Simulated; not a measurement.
Reactions of C4H5N (`C=CCC#N`).

Program: an electronic-structure code. Geometries: PBE0-D4/def2-TZVP. ΔE: electronic, gas phase. CBS: MP2 limit from def2 TZ/QZ plus the TZ coupled-cluster correction, frozen cores. This one scheme is used for every species. Functionals use def2-TZVPP. Triplets are unrestricted, without spin–orbit coupling. For Ga, Se outer-core shells are correlated without core-valence functions, which leaves a few kJ/mol of doubt a bond. Scalar relativity is left out up to krypton. Each species was taken in one conformer, which may not be the lowest.

| reaction | PBE-D4 (kJ/mol) | CCSD(T)/CBS(def2) (kJ/mol) |
| --- | --- | --- |
| `C=CCC#N` → `C=CN1C=C1` | 313 | 340 |
| `C=CCC#N` + H–F → `N#CCF` + ethylene | 77 | 87 |
| `C=CCC#N` → `C=CC#N` + `[CH2]` (triplet) | 438 | 437 |
| `C=CCC#N` + CH₃OH → `C=CCO` + acetonitrile | -19 | -15 |
| `C=CCC#N` + H₂O → `C=CCO` + `C#N` | 79 | 80 |
| `C=CCC#N` → pyrrole | -96 | -63 |
| `C=CCC#N` → `CC=C=C=N` | 100 | 152 |
| `C=CCC#N` + `[Cl][GaH][Cl]` → `C=[CH][Ga]([Cl])[Cl]` + acetonitrile | -40 | -44 |
| `C=CCC#N` + `OCO` → `N#COCO` + propene | 61 | 81 |
| `C=CCC#N` + H₂Se → `N#CC[SeH]` + ethylene | 29 | 30 |

Largest T1 diagnostic: 0.015, for `CC=C=C=N`.

Wall times of runs on species here (2 to 10 atoms): PBE-D4/def2-TZVPP single point (21 runs), 0.2 to 3.7 s each; PBE0-D4/def2-TZVP vibrational analysis (19 runs), 0.8 s to 3.2 min each. They ran on 2 to 4 threads of various AMD EPYC, Arm Neoverse and Intel Xeon processors (where recorded). Some hosts were shared, so the times are rough. The program was a development build.
